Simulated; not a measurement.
Reaction (ligand exchange at the Si–S bond): `OCC[SiH2]S` + HCl → `OCC[SiH2]Cl` + H₂S

Calculated with an electronic-structure code (gas phase, PBE0-D4/def2-TZVP geometries, no zero-point term in ΔE). CCSD(T)/CBS adds triple-zeta CCSD(T) − MP2 to the extrapolated MP2 energy (def2 sets, frozen cores). This one scheme is used for every species. Functionals use def2-TZVPP. B3LYP here is the variant with VWN-RPA as its local correlation; programs differ in this. Each species was taken in one conformer, which may not be the lowest.

| level | ΔE (kJ/mol) | difference from CCSD(T)/CBS |
| --- | --- | --- |
| PBE-D4 | -31.5 | 4.0 |
| r2SCAN-D4 | -35.7 | -0.2 |
| PBE0-D4 | -32.9 | 2.6 |
| B3LYP-D4 | -36.2 | -0.7 |
| ωB97X-V | -36.7 | -1.2 |
| ωB97M-V | -36.7 | -1.2 |
| B2PLYP | -39.1 | -3.6 |
| PBE | -35.0 | 0.5 |
| r2SCAN | -36.6 | -1.1 |
| PBE0 | -36.0 | -0.5 |
| B3LYP | -41.9 | -6.4 |
| HF/def2-TZVPP | -49.2 | -13.7 |
| MP2/def2-TZVPP | -33.9 | 1.6 |
| SCS-MP2/def2-TZVPP | -36.9 | -1.4 |
| CCSD/def2-TZVPP | -36.4 | -0.9 |
| CCSD(T)/def2-TZVPP | -34.2 | 1.3 |
| HF/def2-QZVPP | -50.2 | -14.7 |
| MP2/def2-QZVPP | -35.0 | 0.5 |
| SCS-MP2/def2-QZVPP | -37.9 | -2.4 |
| HF/CBS(def2) | -50.3 | -14.8 |
| MP2/CBS(def2) | -35.1 | 0.4 |
| CCSD/CBS(def2) | -37.7 | -2.2 |
| CCSD(T)/CBS | -35.5 | 0 |

Largest T1 diagnostic among the species: 0.011.

In def2-TZVPP, CCSD(T) changes the Hartree–Fock value by +15.0 kJ/mol (the triples alone add +2.2 kJ/mol) and MP2 changes it by +15.3 kJ/mol. The D4 term adds +5.6 kJ/mol with B3LYP and +3.1 kJ/mol with PBE0; it sums over pairs of atoms, weighted by their polarisabilities, and B3LYP, whose exchange is more repulsive, gets the larger term.

CCSD(T)/CBS has its own doubt, a few kJ/mol and more with outer-core shells, so smaller differences from it don't rank the levels.

Wall times of runs on species here (2 to 13 atoms): B97M-V/def2-TZVPP single point (3 runs), 0.55 to 15 s each; PBE0-D4/def2-TZVPP single point (4 runs), 0.2 to 3.6 s each; r2SCAN-D4/def2-TZVPP single point (4 runs), 0.45 to 6 s each; wB97X-V/def2-TZVPP single point (4 runs), 0.45 to 9 s each; PBE0-D4/def2-TZVP relaxation (4 runs), 0.6 to 40 s each; CCSD(T)/def2-TZVPP single point (4 runs), 0.25 s to 3.7 min each. They ran on 2 to 4 threads of Arm Neoverse V1 or Arm Neoverse V2 (where recorded). Some hosts were shared, and the program was a development build.
